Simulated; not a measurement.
Ca II, configuration [Ne] 3s2 3p4 4s1 4p2 (not the ground configuration).

Calculated with a radial shooting solver on a logarithmic mesh with Libxc functionals: non-relativistic Kohn-Sham, r2SCAN, spin-polarised, spherical densities, point nucleus; open shells are filled with parallel spins first; meta-GGA in the generalised Kohn-Sham scheme.

Energy parts (eV):
part                      energy
total                 -18362.895
kinetic                18346.442
electron-nucleus      -43043.621
Hartree                 7290.752
exchange-correlation    -956.468

Orbitals (lengths in bohr, moments of r in powers of bohr):
| orbital | occ. | eigenvalue (eV) | <r^2> |
|---|---|---|---|
| 1s up | 1 | -3976.247 | 0.008044 |
| 1s down | 1 | -3975.119 | 0.008040 |
| 2s up | 1 | -445.8707 | 0.1579 |
| 2s down | 1 | -445.3241 | 0.1576 |
| 2p up | 3 | -367.8413 | 0.1326 |
| 2p down | 3 | -366.6728 | 0.1326 |
| 3s up | 1 | -72.8105 | 1.401 |
| 3s down | 1 | -68.1933 | 1.444 |
| 3p up | 3 | -52.3128 | 1.609 |
| 3p down | 1 | -47.8723 | 1.654 |
| 3d up | 0 | -21.7622 | 2.389 |
| 3d down | 0 | -17.5574 | 2.402 |
| 4s up | 1 | -14.5530 | 10.25 |
| 4p up | 2 | -10.1204 | 13.20 |

The highest occupied level is 4p up at -10.120 eV. The configuration is held as typed, so some empty levels lie below it. Spin moment in Bohr magnetons: 5. The electron density at the nucleus is 5329 e/bohr^3. Virial ratio -V/T = 2.00090.

The calculation behind this needed 0.15 s of wall time on one thread (processor not recorded).
